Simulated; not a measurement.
Species: Rg. Configuration: [Rn] 5f14 6d9 7s1 7p1 (a chosen configuration; the ground configuration is not known). Method: scalar-relativistic Kohn-Sham, LDA (Slater exchange, Perdew-Wang correlation), spin-unpolarised, spherical densities, finite nucleus; Fermi nuclear charge, rms radius 6.05 fm (estimated from 0.836 A^(1/3) + 0.57 fm); computed with a radial shooting solver on a logarithmic mesh with Libxc functionals.

Radial electron density D(r) = 4 pi r^2 rho(r):

r (bohr),D(r) (e/bohr)
0.001688,102.6
0.001981,116.0
0.002343,130.2
0.00275,143.3
0.003253,155.7
0.003848,165.7
0.004516,172.0
0.005342,174.6
0.006268,172.8
0.007415,166.8
0.008772,158.3
0.01029,150.4
0.01218,146.1
0.01429,149.2
0.0169,162.2
0.02,184.0
0.02347,207.8
0.02776,227.0
0.03257,231.7
0.03853,219.8
0.04522,199.4
0.05349,184.2
0.06328,189.3
0.07426,210.9
0.08784,229.9
0.1031,223.0
0.1219,190.1
0.1442,160.4
0.1693,159.5
0.2002,176.2
0.235,174.4
0.278,138.5
0.3262,95.58
0.3859,73.08
0.4565,73.15
0.5357,72.98
0.6337,61.38
0.7436,45.70
0.8797,32.67
1.041,24.24
1.221,18.30
1.445,13.01
1.695,8.900
2.005,5.683
2.372,3.446
2.784,2.025
3.293,1.094
3.864,0.5897
4.571,0.3083
5.364,0.1671
6.346,0.08424
7.507,0.03777
8.809,0.01481
10.42,0.004394
12.23,0.001066
14.47,0.0001768

D(r) has 5 maxima, at r = 0.00538, 0.0315, 0.0914, 0.215, 0.498 bohr, and minima at 0.0125, 0.0561, 0.156, 0.415 bohr, inside which lie 1.78, 10.53, 30.22, 62.98 electrons.

The run behind this took 0.24 s of wall time on one thread (processor not recorded).
